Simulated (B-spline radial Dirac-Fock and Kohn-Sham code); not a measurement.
## Magnetic form factor of the 5f shell of Md⁺

System: the Md⁺ ion in the configuration [Rn] 5f13 7s1.

Level of theory: configuration-average Dirac-Fock orbitals; an atomic code on a B-spline grid. ⟨j_K⟩ is the integral of the 5f radial density with the spherical Bessel function j_K(4πsr), s = sin θ/λ.

```csv
s (Å⁻¹),⟨j0⟩,⟨j2⟩,⟨j4⟩,⟨j6⟩
0,1.0000,0.0000,0.0000,0.0000
0.05,0.9747,0.0101,0.0001,0.0000
0.1,0.9036,0.0375,0.0008,0.0000
0.15,0.7992,0.0754,0.0035,0.0001
0.2,0.6769,0.1159,0.0090,0.0006
0.25,0.5505,0.1525,0.0177,0.0018
0.3,0.4303,0.1813,0.0290,0.0039
0.35,0.3228,0.2003,0.0418,0.0070
0.4,0.2310,0.2097,0.0552,0.0111
0.45,0.1561,0.2102,0.0680,0.0161
0.5,0.0972,0.2035,0.0795,0.0218
0.6,0.0211,0.1751,0.0968,0.0339
0.7,-0.0132,0.1369,0.1051,0.0455
0.8,-0.0214,0.0980,0.1049,0.0551
0.9,-0.0159,0.0639,0.0979,0.0617
1,-0.0049,0.0371,0.0865,0.0652
1.1,0.0066,0.0179,0.0728,0.0656
1.2,0.0160,0.0055,0.0585,0.0634
1.4,0.0258,-0.0041,0.0328,0.0535
1.6,0.0255,-0.0022,0.0145,0.0402
```

Radial moments of the shell: ⟨r²⟩ = 1.399, ⟨r⁴⟩ = 4.371, ⟨r⁶⟩ = 29.34 in powers of bohr.

Values without a named source are computed, but for edge energies of neutral atoms, which are taken from tables.
